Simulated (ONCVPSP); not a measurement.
# Before and after: ONCV potential for Fr

| Item | Value |
| --- | --- |
| Element | Fr |
| Generator | ONCVPSP 4.0.1 |
| Type | optimised norm-conserving Vanderbilt (ONCV) |
| Functional | LDA (Perdew-Wang 92) |
| Relativity | scalar-relativistic |
| Frozen core | [Xe] 4f14 5d10 |
| Valence charge | 9 |
| Reference configuration | 6s2 6p6 7s0.5 (charge +0.5) |
| Partial waves | 6s+7s: rc 2.65 bohr, ncon 3, nbas 6, qcut 3.9 1/bohr, 2 projectors; 6p: rc 2.25 bohr, ncon 3, nbas 8, qcut 3.4 1/bohr, 1 projector; d scattering state at 0.02 Ha: rc 2.90 bohr, ncon 4, nbas 8, qcut 3.4 1/bohr, 2 projectors, debl 2.7 Ha |
| Local potential | polynomial inside 1.80 bohr (lpopt 5, dvloc0 0 Ha) |
| Core correction | polynomial model core, fcfact 0.15 |

In the d channel the program set the typed energies aside and used 0.050, 2.750 Ha.

Change: s: qcut 4.6; p: qcut 4; d: qcut 4.

Cutoffs: the cutoffs (Ha) at which the residual kinetic energy of the hardest occupied pseudo-wave falls to 1 and 0.1 mHa per electron; they do not see the model core or the augmentation charge, which bear on the density cutoff. Errors are all-electron minus pseudo energies relative to the spin-unpolarised reference configuration.

Predict the effect on cutoff, ghosts and configuration errors.

The potential gets softer (7.2 Ha and 43 Ha → 6.9 Ha and 21 Ha); of the 4 tests that both files solve, the error grows in 0 and shrinks in 1 by more than 15 % and 0.3 meV (median size 0.4 → 0.4 meV); neither file shows a bound ghost.

| quantity | base | changed |
| --- | --- | --- |
| cutoff, loose | 7.2 Ha | 6.9 Ha |
| cutoff, tight | 43 Ha | 21 Ha |
| loose cutoff by channel | s 5.4 Ha, p 7.2 Ha | s 6.9 Ha, p 6.8 Ha |
| bound ghosts | none | none |
| GHOST(+) flags under 300 eV | s at 16.6 eV, d at 123.3 eV | s at 20.1 eV, d at 125.2 eV |
| error for 6s2 6p6 7s1, meV [ΔE -1.63 eV] | 0.0 | 0.0 |
| error for 6s2 6p6 7s0, meV [ΔE 2.56 eV] | -0.2 | -0.2 |
| error for 6s2 6p6 7s0 7p1, meV [ΔE 0.10 eV] | +22 | +18 |
| error for 6s2 6p6 6d0.5 7s0.5, meV [ΔE -0.63 eV] | -0.5 | -0.5 |
| s: phases at 2.70 bohr within 0.05 rad from the reference energy up to (Ha; the scan ends near 5) | 0.4 | 0.6 |
| p: phases at 2.28 bohr within 0.05 rad from the reference energy up to (Ha; the scan ends near 5) | 0.2 | 0.3 |
| d: phases at 2.95 bohr within 0.05 rad from the reference energy up to (Ha; the scan ends near 5) | n/a | n/a |
| rms error of d²Exc/dni dnj with the model core, mHa | 0.26 | 0.42 |

Of two timed runs behind this, the shorter took 5.6 s of wall time and the longer 5.7 s, on one thread (processor not recorded).
